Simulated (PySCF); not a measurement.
Atom-mapped SMILES (the numbers label the heavy atoms): `[CH2:1]=[CH:2][CH2:3][Ge@H:4]1[CH2:5][C@@H:6]([CH3:7])[CH2:8]1`. Hydrogens are named by the atom that carries them. Ha(C1) is cis to C3; Ha(C5), Ha(C8) are cis to C3 on the ring; Hb(C1) is trans to C3; Hb(C5), Hb(C8) are trans to C3 on the ring.

Geometry: PBE0-D3(BJ)/def2-SVP; GIAO shifts from PySCF 2.14, gas phase, non-relativistic, averaged over equivalent atoms.

At wB97X-D/pcSseg-1 (230 basis functions, 120 s wall time on 1 thread of an Arm Neoverse N1, shared host):
| atoms | δ (ppm) |
| --- | --- |
| C2 | 143.5 |
| C1 | 121.3 |
| C6 | 30.9 |
| C7 | 27.8 |
| C5/C8 | 26.5 |
| C3 | 25.4 |
| Ge4 | -71.0 |
| H(C2) | 5.95 |
| Ha(C1) | 5.24 |
| Hb(C1) | 5.11 |
| H(Ge4) | 4.54 |
| H(C6) | 2.17 |
| H(C3) | 1.76 |
| Hb(C5)/Hb(C8) | 1.52 |
| H(C7) | 1.06 |
| Ha(C5)/Ha(C8) | 0.95 |

δ = σ(ref) − σ, references computed at the same level: ¹³C (184.54 ppm), ¹H (31.38 ppm) vs TMS; ⁷³Ge (1329.87 ppm) against GeMe4.

Estimate the result of repeating the calculation with PBE0/pcSseg-1.

Results:


```csv
atoms,δ at PBE0/pcSseg-1,change
C2,142.3,-1.2
C1,120.3,-1.0
C6,32.0,+1.1
C7,27.9,+0.1
C5/C8,27.9,+1.4
C3,27.4,+2.0
Ge4,-73.6,-2.6
H(C2),5.96,+0.01
Ha(C1),5.22,-0.02
Hb(C1),5.10,-0.01
H(Ge4),4.58,+0.04
H(C6),2.30,+0.13
H(C3),1.87,+0.11
Hb(C5)/Hb(C8),1.61,+0.09
H(C7),1.06,+0.00
Ha(C5)/Ha(C8),1.01,+0.06
```

References, each an isolated molecule treated in the same way: ¹³C (σref 184.41) and ¹H (σref 31.27) vs TMS; ⁷³Ge (σref 1330.28) vs GeMe4.

The largest change is at Ge4 (germanium bonded to 3 C, H, in a 4-membered ring). Cost: 230 basis functions, 95 s wall time on 1 thread of an Arm Neoverse N1, shared host. The order of the carbon signals is the same at both levels.

Relativistic effects, spin–orbit coupling among them, are left out; they matter for Ge and for the light atoms bonded to it.
